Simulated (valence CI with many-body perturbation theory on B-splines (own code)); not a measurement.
## Which ion has this spectrum?

A relativistic CI+MBPT calculation for an atom or ion with 22 electrons gives these levels (eV):

```tsv
J	Parity	E	g
0	even	0.00	
1	even	377.56	1.48
4	even	392.68	1.03
2	even	402.54	1.14
3	even	406.84	1.06
2	even	766.81	1.34
0	even	769.13	
4	even	770.64	1.11
3	even	775.57	1.18
5	even	776.82	1.06
6	even	779.09	1.04
```

The energies are calculated, and their last digits are not significant.

**Question.** Which is it?
A. Db83+
B. Hs86+
C. Lr81+
D. Sg84+

**Answer.** D. Sg84+, ground level (3d3/2^4) J=0.

Cost: the calculation behind this took 18 s of wall time on one thread of Intel Xeon at 2.3 GHz. The host was shared with other jobs, which can slow a run.
